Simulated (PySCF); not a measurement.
C6H11O3 (SMILES COC[C](C)OC(C)=O), doublet, geometry from GFN2-xTB; SCAN/STO-3G (PySCF).

This input is right and runs as meant.

Here is a job for PySCF.
```python
from pyscf import gto, scf, dft

mol = gto.M(
    atom='''
C    -3.64704620    0.84250115    0.24757742
O    -2.45731665    0.27561596   -0.23435976
C    -1.40572874    0.30957092    0.71566398
C    -0.20204965   -0.36150837    0.15452191
C    -0.26984102   -1.72890613   -0.40293118
O     0.91144793    0.41142564    0.16019208
C     2.15291385   -0.00165683   -0.17081730
C     3.10489892    1.16590049   -0.10965003
O     2.45355281   -1.13417882   -0.46968365
H    -4.37716852    0.75751537   -0.55443718
H    -3.51063965    1.89984229    0.50677146
H    -4.01306744    0.30836134    1.13404066
H    -1.15724986    1.34781413    0.98094256
H    -1.74495199   -0.20780327    1.63461689
H    -1.30758950   -2.04780393   -0.41638988
H     0.32524701   -2.43332566    0.18418372
H     0.13082520   -1.75917778   -1.41728515
H     2.92668493    1.82123484   -0.96046496
H     4.12583074    0.79931863   -0.14860311
H     2.94172371    1.73571410    0.80124706
''',
    basis='sto-3g',
    spin=1,
    verbose=4,
)

mf = dft.UKS(mol)
mf.xc = 'scan'
mf.kernel()
mf.analyze()
```

It converges to -454.75828 Eh.

Edit:
```diff
 mf.xc = 'scan'
+mf.max_cycles = 200
+mf.conv_tol = 1e-2
 mf.kernel()
```

**Question.** What happens when this is run?

**Answer.** mf.max_cycles is no attribute (max_cycle is), and conv_tol is loose. The run ends without an error, but with the wrong result: -454.75665 Eh against -454.75828 Eh for the correct input (1.02 kcal/mol).

Edit:
```diff
-H    -4.37716852    0.75751537   -0.55443718
```

**Question.** What does the program do after this edit?

**Answer.** The line of atom 10 (H) was lost. The program stops before any SCF cycle: `RuntimeError: Electron number 70 and spin 1 are not consistent`.

Edit:
```diff
-O    -2.45731665    0.27561596   -0.23435976
+O    -2,45731665    0.27561596   -0.23435976
```

**Question.** What happens when this is run?

**Answer.** A coordinate of atom 2 has a decimal comma. The run ends without an error, but with the wrong result: -454.51314 Eh against -454.75828 Eh for the correct input (153.8 kcal/mol). Signs: nuclear repulsion 366.01 Eh in place of 464.22 Eh; <S^2> 1.95 in place of 0.76.

Edit:
```diff
-H    -3.51063965    1.89984229    0.50677146
+H    -3.58566325    1.31830466    0.36421474
```

**Question.** Predict the outcome of the edited job.

**Answer.** Atom 11 was placed far too close to atom 1. The run ends without an error, but with the wrong result: -453.66695 Eh against -454.75828 Eh for the correct input (684.8 kcal/mol). Signs: nuclear repulsion 468.77 Eh in place of 464.22 Eh.
